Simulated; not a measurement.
Reactions of `CNC(=N)Br`.

Calculated with an electronic-structure code (gas phase, PBE0-D4/def2-TZVP geometries, no zero-point term in ΔE). CBS: MP2 limit from def2 TZ/QZ plus the TZ coupled-cluster correction, frozen cores. This one scheme is used for every species, atoms too. For atomizations the MP2-based limit and the directly extrapolated one differ by several kJ/mol either way, and by 10 to 25 for some Ge, Se and Sn compounds, so smaller differences from it don't rank the levels. DFT in def2-TZVPP. B3LYP here is the variant with VWN-RPA as its local correlation; programs differ in this. No spin–orbit coupling; open shells (•) take unrestricted orbitals. Spin–orbit coupling would lower the free atoms: a little for C; clearly for Br. Elements past krypton have def2 core potentials. Bonds to Br, I are less sure, by a few kJ/mol each and by 10 to 20 or more in all where they break to atoms, as the def2 sets lack core-valence functions. Scalar relativity is left out up to krypton. One conformer a species, not always the lowest.

| reaction | B3LYP-D4 (kcal/mol) | ωB97M-V (kcal/mol) | PBE0-D4 (kcal/mol) | r2SCAN-D4 (kcal/mol) | CCSD(T)/CBS(def2) (kcal/mol) |
| --- | --- | --- | --- | --- | --- |
| `CNC(=N)Br` + H₂O → `CNC(=N)O` + HBr | -1.4 | -3.5 | -2.3 | -1.6 | -0.9 |
| `CNC(=N)Br` + HI → `N=C(Br)I` + CH₃NH₂ | 17.2 | 18.2 | 18.5 | 18.7 | 15.2 |
| `CNC(=N)Br` + H₂ → `CNC=N` + HBr | -9.4 | -10.8 | -9.8 | -7.7 | -10.8 |
| `CNC(=N)Br` + H₂O → `N=C(O)Br` + CH₃NH₂ | 16.4 | 14.9 | 16.3 | 16.7 | 16.7 |
| `CNC(=N)Br` → Br• + 2 C• + 5 H• + 2 N• | 891.4 | 888.8 | 895.7 | 888.4 | 884.0 |
| `CNC(=N)Br` → `[CH2]` (triplet) + `N=C(N)Br` | 103.1 | 104.2 | 103.7 | 99.5 | 104.0 |

Largest T1 diagnostic: 0.013, for `CNC=N`.

Wall times of runs on species here (2 to 11 atoms): PBE0-D4/def2-TZVPP single point (12 runs), 0.05 to 3.5 s each; r2SCAN-D4/def2-TZVPP single point (12 runs), 0.2 to 4.9 s each; PBE0-D4/def2-TZVP relaxation (12 runs), 0.15 to 40 s each; CCSD(T)/def2-TZVPP single point (12 runs), 0.1 s to 3.3 min each. They ran on 2 to 4 threads of various AMD EPYC, Arm Neoverse and Intel Xeon processors (where recorded). Some hosts were shared, so the times are rough. The program was a development build.
